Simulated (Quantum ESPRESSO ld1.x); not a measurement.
Am73+, 22 electrons, occupied as [Ar] 3d4.

Method: scalar-relativistic Kohn-Sham, LDA (Slater exchange, VWN5 correlation), spin-polarised, spherical densities, point nucleus; open shells are filled with parallel spins first; computed with ld1.x of Quantum ESPRESSO 7.5.

Energy parts (eV):
| part | energy |
|---|---|
| total | -662818.1 |
| kinetic | 819384.8 |
| electron-nucleus | -1547672.5 |
| Hartree | 72696.6 |
| exchange-correlation | -7227.0 |

Orbitals (lengths in bohr, moments of r in powers of bohr; r(max) is where P^2 peaks; r(90%) holds 90 % of the orbital's charge):
| orbital | occ. | eigenvalue (eV) | <r^2> | <r^4> | r(max) | r(90%) |
|---|---|---|---|---|---|---|
| 1s up | 1 | -131432 | 0.0002382 | 1.641e-07 | 0.0076 | 0.0241 |
| 1s down | 1 | -131431 | 0.0002382 | 1.640e-07 | 0.0076 | 0.0241 |
| 2s up | 1 | -29504.4 | 0.003511 | 0.00002159 | 0.046 | 0.0849 |
| 2s down | 1 | -29478.1 | 0.003507 | 0.00002154 | 0.046 | 0.0848 |
| 2p up | 3 | -25248.8 | 0.003185 | 0.00002015 | 0.039 | 0.0834 |
| 2p down | 3 | -25225.6 | 0.003180 | 0.00002008 | 0.039 | 0.0833 |
| 3s up | 1 | -11236.8 | 0.02089 | 0.0006474 | 0.127 | 0.198 |
| 3s down | 1 | -11203.8 | 0.02094 | 0.0006504 | 0.127 | 0.198 |
| 3p up | 3 | -10031.6 | 0.02209 | 0.0007457 | 0.130 | 0.205 |
| 3p down | 3 | -9999.79 | 0.02215 | 0.0007500 | 0.130 | 0.206 |
| 3d up | 4 | -9176.43 | 0.01775 | 0.0005253 | 0.105 | 0.189 |
| 3d down | 0 | -9137.21 | 0.01782 | 0.0005299 | 0.105 | 0.190 |

The highest occupied level is 3d up at -9176.4 eV. For comparison, the ionisation energy in NIST's Atomic Spectra Database is 9380 eV (theoretical). In exact Kohn-Sham theory the highest level is minus the ionisation energy; the functional's error, spin-orbit coupling or QED terms that a run lacks, the filling of open shells and the uncertainty of a tabulated value can all part the two.

Beside tabulated values, note that scalar-relativistic runs lack spin-orbit coupling.

Run time: the calculation behind this took 0.87 s of wall time on one thread (processor not recorded).
